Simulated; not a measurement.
A set of 12 reactions (ligand exchange), with CCSD(T)/CBS values in kJ/mol:

| reaction | ΔE |
| --- | --- |
| `OB(F)O[SiH3]` + `O=C[TeH]` → `O=C[Te][SiH3]` + `OB(O)F` | 26.8 |
| `O[SiH2]B(F)Br` + `N=C(N)S` → `N=C(S)N[SiH2]O` + `FBBr` | -82.1 |
| `N[Si](N)(F)[SiH3]` + `CCO` → `CCO[SiH3]` + `N[SiH](N)F` | -99.7 |
| `C[NH][SnH2][SiH3]` + `COB(N)O` → `COB(N)O[SiH3]` + `C[NH][SnH3]` | -58.3 |
| `CSCS[SiH3]` + `[BH2][AlH][OH]` → `[BH2][AlH][O][SiH3]` + `CSCS` | -48.0 |
| `NB(F)[TeH]` + `[OH][GeH3]` → `NB(F)[O][GeH3]` + H₂Te | -88.7 |
| `C[SiH2][GaH][Cl]` + `CCNC` → `CC[N](C)[GaH][Cl]` + `C[SiH3]` | -38.7 |
| `[SH][GaH2]` + NH₃ → `[NH2][GaH2]` + H₂S | 48.7 |
| `B[SiH](F)OC` + `N[SiH]1CN1` → `BN[SiH]1CN1` + `CO[SiH2]F` | -168.1 |
| `O=CO[SiH3]` + `CNCF` → `CN([SiH3])CF` + `O=CO` | 39.1 |
| `C=C[SiH](O)[SiH](O)O` + `CN[SiH3]` → `CN([SiH3])[SiH](O)O` + `C=C[SiH2]O` | -96.2 |
| `[SiH3]C#CS` + `OB(O)O` → `OB(O)O[SiH3]` + `C#CS` | -47.8 |

Computed with an electronic-structure code on PBE0-D4/def2-TZVP structures; ΔE is electronic, products minus reactants. CCSD(T)/CBS is the MP2 limit (def2-TZVPP, def2-QZVPP) plus CCSD(T) − MP2 in def2-TZVPP, frozen cores. This one scheme is used for every species. DFT in def2-TZVPP. B3LYP here is the variant with VWN-RPA as its local correlation; programs differ in this. def2 core potentials past Kr. For Br, Ga, Ge, Sn, Te outer-core shells are correlated without core-valence functions, which leaves a few kJ/mol of doubt a bond. Scalar relativity is left out up to krypton. One conformer a species, not always the lowest.

Give the mean, mean absolute and largest difference (level minus CCSD(T)/CBS, kJ/mol) for: r2SCAN-D4, B3LYP-D4, ωB97X-V, ωB97M-V, r2SCAN, PBE0, HF/def2-TZVPP, SCS-MP2/def2-TZVPP, CCSD/def2-TZVPP, CCSD(T)/def2-TZVPP, MP2/def2-QZVPP, HF/CBS(def2), MP2/CBS(def2), CCSD/CBS(def2). (Best estimate.)

The calculation gave: 
```csv
level,mean,mean absolute,largest
r2SCAN-D4,3.1,4.2,8.5
B3LYP-D4,1.1,3.8,7.7
ωB97X-V,1.4,3.6,6.8
ωB97M-V,-0.6,3.0,7.7
r2SCAN,3.3,4.3,10.2
PBE0,8.1,10.1,22.3
HF/def2-TZVPP,-7.6,17.4,-34.7
SCS-MP2/def2-TZVPP,-5.2,6.8,-13.4
CCSD/def2-TZVPP,-2.5,4.4,-10.8
CCSD(T)/def2-TZVPP,-1.6,2.7,-6.8
MP2/def2-QZVPP,-3.6,5.1,-9.9
HF/CBS(def2),-8.7,18.5,-37.6
MP2/CBS(def2),-2.6,5.2,-9.0
CCSD/CBS(def2),-0.9,2.9,-5.8
```

The largest T1 diagnostic in the set is 0.016, for `O=C[TeH]` (customary mark 0.02).

CCSD(T)/CBS is a level of theory with its own doubt, and the functionals carry their triple-zeta basis error, so these figures describe this set and don't rank the functionals.

Wall times of runs on species here (3 to 15 atoms): PBE0-D4/def2-TZVPP single point (48 runs), 0.25 to 11 s each on 2 to 4 threads, plus one NVIDIA H100 GPU for 5 of the runs; wB97X-V/def2-TZVPP single point (48 runs), 0.45 to 18 s each on 2 to 4 threads, plus one NVIDIA H100 GPU for 5 of the runs; MP2/def2-QZVPP single point (38 runs), 4.1 to 45 s each on 2 to 4 threads, plus one NVIDIA H100 GPU for 5 of the runs; PBE0-D4/def2-TZVP vibrational analysis (37 runs), 1.5 s to 4.2 min each on 2 to 4 threads. They ran on various AMD EPYC, Arm Neoverse and Intel Xeon processors (where recorded). Some hosts and some GPUs were shared, so the times are rough. The program was a development build.
